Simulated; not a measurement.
Computed with an electronic-structure code on PBE0-D4/def2-TZVP structures; ΔE is electronic, products minus reactants. CBS: MP2 limit from def2 TZ/QZ plus the TZ coupled-cluster correction, frozen cores. This one scheme is used for every species. DFT in def2-TZVPP. B3LYP here is the variant with VWN-RPA as its local correlation; programs differ in this. Each species was taken in one conformer, which may not be the lowest.

Reaction (formal exchange of groups at a C–O bond): `COCCOC=O` + fluoromethane → `COCCCF` + `O=CO`

```
             level  ΔE (kJ/mol)  difference from CCSD(T)/CBS
            PBE-D4        -49.3                          2.1
         r2SCAN-D4        -49.2                          2.2
           PBE0-D4        -52.2                         -0.8
          B3LYP-D4        -45.1                          6.3
           ωB97X-V        -48.8                          2.6
            B2PLYP        -50.8                          0.6
              PBE0        -55.5                         -4.1
             B3LYP        -50.6                          0.8
     HF/def2-TZVPP        -52.0                         -0.6
SCS-MP2/def2-TZVPP        -51.5                         -0.1
   CCSD/def2-TZVPP        -52.2                         -0.8
     HF/def2-QZVPP        -51.6                         -0.2
    MP2/def2-QZVPP        -54.5                         -3.1
SCS-MP2/def2-QZVPP        -52.4                         -1.0
      HF/CBS(def2)        -51.5                         -0.1
    CCSD/CBS(def2)        -53.5                         -2.1
       CCSD(T)/CBS        -51.4                            0
```

Largest T1 diagnostic among the species: 0.016.

The D4 term adds +5.6 kJ/mol with B3LYP and +3.3 kJ/mol with PBE0; it sums over pairs of atoms, weighted by their polarisabilities, and B3LYP, whose exchange is more repulsive, gets the larger term.

CCSD(T)/CBS has its own doubt, a few kJ/mol and more with outer-core shells, so smaller differences from it don't rank the levels.

Wall-clock times of runs on species here (5 to 15 atoms): PBE-D4/def2-TZVPP single point (4 runs), 0.7 to 2.8 s each on 2 to 8 threads, plus one NVIDIA H100 GPU for one of the runs; CCSD(T)/def2-QZVPP single point (2 runs), 16 s to 8 min each on 2 threads. They ran on various AMD EPYC and Arm Neoverse processors (where recorded). Some hosts and some GPUs were shared, so the times are rough. The program was a development build.
